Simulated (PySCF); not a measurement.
# C4H12AsCu: core ionisation energies

Species: Cu(AsMe3)Me, C4H12AsCu (singlet state).
Bonds: Cu1–As2, Cu1–C15, As2–C3, As2–C4, As2–C5. Hydrogens: H6, H7, H8 on C3; H9, H10, H11 on C4; H12, H13, H14 on C5; H16, H17, H18 on C15.

Method: delta-SCF UKS SCAN, pcX-2 on the ionised atom (unc-x2c-TZVPall on a metal), pcseg-1 elsewhere, spin-free X2C in PySCF. Binding energies are ΔSCF values: E(core-ionised, relaxed orbitals) − E(ground state) at a fixed geometry, referred to the vacuum level.

List the computed XPS lines with their assignment.

```json
{"atom(s)": "Cu1", "bonded to": "C and As", "level": "Cu 2p3/2", "binding energy (eV)": "936.96", "2p1/2 (eV)": "957.62", "above the level's lowest (eV)": "0.00", "count": "1"}
{"atom(s)": "C3/C4/C5", "bonded to": "3 H and As", "level": "C 1s", "binding energy (eV)": "290.76", "2p1/2 (eV)": "–", "above the level's lowest (eV)": "+2.80", "count": "3"}
{"atom(s)": "C15", "bonded to": "3 H and Cu", "level": "C 1s", "binding energy (eV)": "287.96", "2p1/2 (eV)": "–", "above the level's lowest (eV)": "0.00", "count": "1"}
```

Lowest listed C 1s: C15, bonded to 3 H and Cu. Highest, 2.80 eV above it: C3/C4/C5, bonded to 3 H and As.

Which photon wavelength matches the C 1s of C3/C4/C5 threshold?

λ = hc/E = 12398.42 eV Å / 290.76 eV = 42.641 Å.

Give the binding energy of C 1s of C3/C4/C5 in hartree and in kJ/mol.

290.76 eV = 10.6852 Eh = 28054 kJ/mol.

Atoms equivalent by their bonding share one computed value, that of the first of them. For 2p shells one spin-free hole was relaxed; a mean-field spin–orbit operator and the ground-state splitting of the three 2p orbitals were then diagonalised within the shell. The shell's mean is (2 × 2p3/2 + 2p1/2)/3, and the degeneracies 2j + 1 give areas of 2:1. 2p1/2 minus 2p3/2 (ligand field included): Cu 20.65 eV. Satellites of the metal's 2p lines aren't described. No level of arsenic is listed. Isolated species at its PBE0-D3(BJ)/def2-SVP geometry, gas phase. Metal 2p energies of this one-determinant scheme are less reliable than its 1s energies.

The PySCF run behind this (18 atoms in its input) took 67 s (wall time) on one thread of Arm Neoverse V1, with a peak memory of 0.83 GiB. The host was shared with other jobs.
